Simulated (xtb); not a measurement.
xtb input (GFN2-xTB):

```bash
xtb mol.xyz --gfn 2 --sp --chrg -1 --uhf 0
```
mol.xyz:
```
13

Si     2.02469110    -0.20816745    -0.01746330
C      0.19566110    -0.00777242    -0.00798809
C     -0.66684423    -0.91814373     0.50935908
C     -2.06339457    -0.37260846     0.31625216
C     -1.94419338     0.98777678    -0.38536245
C     -0.59087908     1.12949085    -0.54038112
H      2.61647826    -0.19054330    -1.39062220
H      2.74484424     0.88173342     0.71026163
H      2.48007168    -1.48650494     0.60716721
H     -0.39752232    -1.86105446     0.97415843
H     -2.59088845    -0.26512120     1.27539645
H     -2.68578755    -1.05783975    -0.27775636
H     -0.09497030     1.98121642    -1.00539651
```

Output:

```
           -------------------------------------------------
          |                Calculation Setup                |
           -------------------------------------------------

           -------------------------------------------------
          |                 G F N 2 - x T B                 |
           -------------------------------------------------

        Reference                      10.1021/acs.jctc.8b01176
      * Hamiltonian:
        H0-scaling (s, p, d)           1.850000    2.230000    2.230000
        zeta-weighting                 0.500000
      * Dispersion:
        s8                             2.700000
        a1                             0.520000
        a2                             5.000000
        s9                             5.000000
      * Repulsion:
        kExp                           1.500000    1.000000
        rExp                           1.000000
      * Coulomb:
        alpha                          2.000000
        third order                    shell-resolved
        anisotropic                    true
        a3                             3.000000
        a5                             4.000000
        cn-shift                       1.200000
        cn-exp                         4.000000
        max-rad                        5.000000

          ...................................................
          :                      SETUP                      :
          :.................................................:
          :  # basis functions                  37          :
          :  # atomic orbitals                  36          :
          :  # shells                           20          :
          :  # electrons                        32          :
          :  max. iterations                   250          :
          :  Hamiltonian                  GFN2-xTB          :
          :  restarted?                      false          :
          :  GBSA solvation                  false          :
          :  PC potential                    false          :
          :  electronic temp.          300.0000000     K    :
          :  accuracy                    1.0000000          :
          :  -> integral cutoff          0.2500000E+02      :
          :  -> integral neglect         0.1000000E-07      :
          :  -> SCF convergence          0.1000000E-05 Eh   :
          :  -> wf. convergence          0.1000000E-03 e    :
          :  Broyden damping             0.4000000          :
          :  net charge                         -1          :
          :  unpaired electrons                  0          :
          ...................................................

 iter      E             dE          RMSdq      gap      omega  full diag
   1    -16.1526560 -0.161527E+02  0.528E+00    2.70       0.0  T
   2    -16.1924191 -0.397631E-01  0.395E+00    0.23       1.0  T
   3    -16.2615865 -0.691674E-01  0.215E+00    2.31       1.0  T
   4    -16.2884990 -0.269125E-01  0.101E+00    1.35       1.0  T
   5    -16.2935161 -0.501715E-02  0.444E-01    1.41       1.0  T
   6    -16.2937014 -0.185272E-03  0.259E-01    1.41       1.0  T
   7    -16.2938652 -0.163852E-03  0.207E-01    1.45       1.0  T
   8    -16.2940378 -0.172501E-03  0.111E-01    1.48       1.0  T
   9    -16.2940701 -0.323975E-04  0.335E-02    1.50       1.0  T
  10    -16.2940743 -0.414921E-05  0.159E-02    1.51       1.7  T
  11    -16.2940743 -0.456647E-07  0.605E-03    1.51       4.6  T
  12    -16.2940744 -0.102346E-06  0.231E-03    1.51      12.0  T
  13    -16.2940745 -0.187924E-07  0.441E-04    1.51      62.9  T
  14    -16.2940745 -0.770605E-09  0.167E-04    1.51     165.8  T

   *** convergence criteria satisfied after 14 iterations ***

         #    Occupation            Energy/Eh            Energy/eV
      -------------------------------------------------------------
         1        2.0000           -0.5413471             -14.7308
       ...           ...                  ...                  ...
        10        2.0000           -0.2737640              -7.4495
        11        2.0000           -0.2392822              -6.5112
        12        2.0000           -0.2163547              -5.8873
        13        2.0000           -0.2112841              -5.7493
        14        2.0000           -0.2008816              -5.4663
        15        2.0000           -0.1320960              -3.5945
        16        2.0000           -0.0990261              -2.6946 (HOMO)
        17                         -0.0435840              -1.1860 (LUMO)
        18                         -0.0070187              -0.1910
        19                          0.0037709               0.1026
        20                          0.0098858               0.2690
        21                          0.0702742               1.9123
       ...                                ...                  ...
        36                          0.8473761              23.0583
      -------------------------------------------------------------
                  HL-Gap            0.0554421 Eh            1.5087 eV
             Fermi-level           -0.0713050 Eh           -1.9403 eV

 SCC (total)                   0 d,  0 h,  0 min,  0.007 sec
 SCC setup                      ...        0 min,  0.000 sec (  1.394%)
 Dispersion                     ...        0 min,  0.000 sec (  0.991%)
 classical contributions        ...        0 min,  0.000 sec (  0.327%)
 integral evaluation            ...        0 min,  0.001 sec ( 14.673%)
 iterations                     ...        0 min,  0.003 sec ( 50.013%)
 molecular gradient             ...        0 min,  0.002 sec ( 31.447%)
 printout                       ...        0 min,  0.000 sec (  1.022%)

         :::::::::::::::::::::::::::::::::::::::::::::::::::::
         ::                     SUMMARY                     ::
         :::::::::::::::::::::::::::::::::::::::::::::::::::::
         :: total energy             -16.062389571385 Eh    ::
         :: gradient norm              0.026020184366 Eh/a0 ::
         :: HOMO-LUMO gap              1.508654974437 eV    ::
         ::.................................................::
         :: SCC energy               -16.294061629217 Eh    ::
         :: -> isotropic ES            0.118332001580 Eh    ::
         :: -> anisotropic ES          0.013586537863 Eh    ::
         :: -> anisotropic XC          0.009517473831 Eh    ::
         :: -> dispersion             -0.011452079460 Eh    ::
         :: repulsion energy           0.231672057832 Eh    ::
         :: add. restraining           0.000000000000 Eh    ::
         :: total charge              -1.000000000000 e     ::
         :::::::::::::::::::::::::::::::::::::::::::::::::::::

           -------------------------------------------------
          |                Property Printout                |
           -------------------------------------------------

    * Orbital Energies and Occupations

         #    Occupation            Energy/Eh            Energy/eV
      -------------------------------------------------------------
         1        2.0000           -0.5413471             -14.7308
       ...           ...                  ...                  ...
         4        2.0000           -0.3699495             -10.0668
         5        2.0000           -0.3223855              -8.7726
         6        2.0000           -0.3108872              -8.4597
         7        2.0000           -0.2946157              -8.0169
         8        2.0000           -0.2892503              -7.8709
         9        2.0000           -0.2750997              -7.4858
        10        2.0000           -0.2737640              -7.4495
        11        2.0000           -0.2392822              -6.5112
        12        2.0000           -0.2163547              -5.8873
        13        2.0000           -0.2112841              -5.7493
        14        2.0000           -0.2008816              -5.4663
        15        2.0000           -0.1320960              -3.5945
        16        2.0000           -0.0990261              -2.6946 (HOMO)
        17                         -0.0435840              -1.1860 (LUMO)
        18                         -0.0070187              -0.1910
        19                          0.0037709               0.1026
        20                          0.0098858               0.2690
        21                          0.0702742               1.9123
        22                          0.0987752               2.6878
        23                          0.1494735               4.0674
        24                          0.2829552               7.6996
        25                          0.3327255               9.0539
        26                          0.3489152               9.4945
        27                          0.3758167              10.2265
       ...                                ...                  ...
        36                          0.8473761              23.0583
      -------------------------------------------------------------
                  HL-Gap            0.0554421 Eh            1.5087 eV
             Fermi-level           -0.0713050 Eh           -1.9403 eV

     #   Z          covCN         q      C6AA      α(0)
     1  14 Si       3.630     0.413    99.872    19.172
     2   6 C        2.907    -0.117    30.965     9.125
     3   6 C        2.963    -0.078    29.938     8.975
     4   6 C        3.919    -0.029    21.027     6.517
     5   6 C        1.980    -0.330    41.386    10.389
     6   6 C        3.014    -0.082    30.042     8.991
     7   1 H        0.908    -0.178     9.322     4.776
     8   1 H        0.908    -0.178     9.322     4.776
     9   1 H        0.908    -0.189    10.042     4.957
    10   1 H        0.925    -0.071     4.652     3.373
    11   1 H        0.923    -0.032     3.682     3.001
    12   1 H        0.923    -0.032     3.682     3.001
    13   1 H        0.925    -0.096     5.419     3.640

 Mol. C6AA /au·bohr⁶  :       3014.934839
 Mol. C8AA /au·bohr⁸  :      85405.097745
 Mol. α(0) /au        :         90.692962

Wiberg/Mayer (AO) data.
largest (>0.10) Wiberg bond orders for each atom

 ---------------------------------------------------------------------------
     #   Z sym  total        # sym  WBO       # sym  WBO       # sym  WBO
 ---------------------------------------------------------------------------
     1  14 Si   3.812 --     2 C    0.994     7 H    0.876     8 H    0.876
                             9 H    0.871
     2   6 C    3.967 --     3 C    1.705     6 C    1.110     1 Si   0.994
     3   6 C    3.971 --     2 C    1.705     4 C    1.011    10 H    0.967
                             5 C    0.143
     4   6 C    3.955 --     3 C    1.011     5 C    0.987    12 H    0.948
                            11 H    0.948
     5   6 C    3.019 --     6 C    1.737     4 C    0.987     3 C    0.143
     6   6 C    3.924 --     5 C    1.737     2 C    1.110    13 H    0.967
     7   1 H    0.968 --     1 Si   0.876
     8   1 H    0.968 --     1 Si   0.876
     9   1 H    0.964 --     1 Si   0.871
    10   1 H    0.995 --     3 C    0.967
    11   1 H    0.999 --     4 C    0.948
    12   1 H    0.999 --     4 C    0.948
    13   1 H    0.991 --     6 C    0.967
 ---------------------------------------------------------------------------

Topologies differ in total number of bonds
Writing topology from bond orders to xtbtopo.mol

molecular dipole:
                 x           y           z       tot (Debye)
 q only:        0.751      -0.527       0.223
   full:        1.196      -1.097       0.487       4.307
molecular quadrupole (traceless):
                xx          xy          yy          xz          yz          zz
 q only:       -9.540       3.489       2.405      -0.672       2.949       7.136
  q+dip:      -11.766       8.492       3.724      -3.068       2.150       8.042
Note: The following floating-point exceptions are signalling: IEEE_UNDERFLOW_FLAG IEEE_DENORMAL
normal termination of xtb
   full:      -13.174       8.560       3.867      -2.915       2.925       9.308

           -------------------------------------------------
          | TOTAL ENERGY              -16.062389571385 Eh   |
          | GRADIENT NORM               0.026020184366 Eh/α |
          | HOMO-LUMO GAP               1.508654974437 eV   |
           -------------------------------------------------

------------------------------------------------------------------------
------------------------------------------------------------------------
 total:
 SCF:
```
